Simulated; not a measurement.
Compare A (`F[SiH]1CO1`) with its isomer B (`FC1O[SiH2]1`).

Program: an electronic-structure code. Geometries: PBE0-D4/def2-TZVP. ΔE: electronic, gas phase. CBS: MP2 limit from def2 TZ/QZ plus the TZ coupled-cluster correction, frozen cores. DFT in def2-TZVPP. B3LYP here is the variant with VWN-RPA as its local correlation; programs differ in this.

Problem. Which isomer does CCSD(T)/CBS put lower? Give the gap. (Best estimate.)

Solution. Computed: A, by 50.5 kcal/mol.

Problem. Give E(B) − E(A) in kcal/mol with B3LYP-D4, B2PLYP, MP2/def2-TZVPP, r2SCAN-D4, LDA (SPW92), B3LYP, HF/def2-TZVPP. (Estimate.)

Solution. The program gave: B3LYP-D4 47.9, B2PLYP 49.6, MP2/def2-TZVPP 52.0, r2SCAN-D4 47.9, LDA (SPW92) 43.4, B3LYP 47.8, HF/def2-TZVPP 50.7. None reverses the order clearly.

Problem. Does the order hold for the free energy at 298.15 K (harmonic terms from PBE0-D4)? (Estimate.)

Solution. The program gave: Yes: G(B) − G(A) = +49.0 kcal/mol.

Largest T1 diagnostic: 0.015.

From PBE to PBE0 (25 % exact exchange), in def2-TZVPP and without D4, E(B) − E(A) moves by +2.1 kcal/mol. At CCSD(T), def2-SVP lies −8.9 kcal/mol from the extrapolated value and def2-TZVPP −1.0 kcal/mol.

Wall-clock times of runs on species here (7 atoms): CCSD(T)/def2-SVP single point (2 runs), 1.5 to 1.9 s each; PBE0-D4/def2-TZVP vibrational analysis (2 runs), 62 to 78 s each. They ran on 2 threads of Arm Neoverse V1 or Arm Neoverse V2. The hosts were shared, and the program was a development build.
